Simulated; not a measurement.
Am16+, 79 electrons, occupied as [Xe] 4f14 5d10 6s1. Calculated with a radial shooting solver on a logarithmic mesh with Libxc functionals: non-relativistic Kohn-Sham, LDA (Slater exchange, Perdew-Wang correlation), spin-unpolarised, spherical densities, point nucleus; relativity is left out, which matters for an element this heavy.

X-ray form factor f0, the Fourier transform of the density (f0(0) = 79):

sin(theta)/lambda (1/angstrom),f0 (electrons)
0.05,78.672
0.1,77.705
0.15,76.154
0.2,74.101
0.25,71.646
0.3,68.900
0.4,62.956
0.5,56.995
0.6,51.487
0.8,42.506
1,35.953
1.25,29.753
1.5,24.691
2,17.471

Cost: the calculation behind this needed 0.11 s of wall time on one thread (processor not recorded).
